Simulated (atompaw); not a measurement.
LDA (PW92) PAW (atompaw) dataset for californium, scalar-relativistic all-electron reference.

Input for atompaw 4.2.0.5:

```
Cf 98
LDA-PW scalarrelativistic loggrid 2001 logderivrange -7 5 301
7 7 6 5 0 0
7 0 0.5
7 1 0
6 2 1
5 3 9
0 0 0
c
c
c
c
c
v
v
c
c
c
c
v
v
c
c
c
v
c
c
2
2.65 2.50 2.30 2.50
n
n
y
3
n
custom rrkj vanderbiltortho gaussian
3 1 troulliermartins
1.85
2.65
2.10
2.65
2.15
2.65
PWSCFOUT
UPFDX 0.0125d0 UPFXMIN -7.d0 UPFZMESH 98.d0
END
```

Command:

```bash
atompaw < Cf.input > Cf.log
```

Resulting log (summary file):

```
[... start of the log left out ...]
   Valence                  :    -1086.14962492121231

 PAW parameters:
       lmax =            2
         rc =    2.6517951405455444
        irc =         1512
   rc_shape =    2.5080383331476717
    rc_vloc =    2.3068820884008270
    rc_core =    2.5080383331476717
   Vloc: Norm-conserving Troullier-Martins with l= 3;e=   1.0000E+00
   Projector type: RRKJ pseudization + Vanderbilt ortho.
   Gaussian compensation charge shape with gausstol =   1.0000E-04

 Number of basis functions     6
 No.   n  nodes  l      Energy         Cp coeff         Occ
  1    6    5    0   -0.5202554E+01  0.4249831E-01  0.2000000E+01
  2    7    6    0   -0.9936908E+00  0.1087512E+02  0.5000000E+00
  3    6    4    1   -0.2767125E+01 -0.8238398E+00  0.6000000E+01
  4    7    5    1   -0.6016457E+00 -0.6831191E+00  0.0000000E+00
  5    6    3    2   -0.8343932E+00 -0.1792096E+01  0.1000000E+01
  6  999    4    2    0.3000000E+01  0.1665389E+01  0.0000000E+00

 Eigenvalues of overlap operator (in the basis of projectors):
    1       -1.34127591E+01
    2       -1.86281326E+00
    3       -1.14402719E+00
    4        1.08555897E+01
    5        2.31582436E+01
    6        3.86738449E+02

The overlap operator has at least one negative eigenvalue!
It might be not positive definite...
Program is stopping.
This probably means that your projectors are too similar
or that your PAW basis is incomplete.
Advice: try to change your input parameters (f.i. : reference energies).
```

The run stopped because the overlap operator built from these waves and projectors is not positive definite.

The run took about 20 s on one core of a shared server CPU.
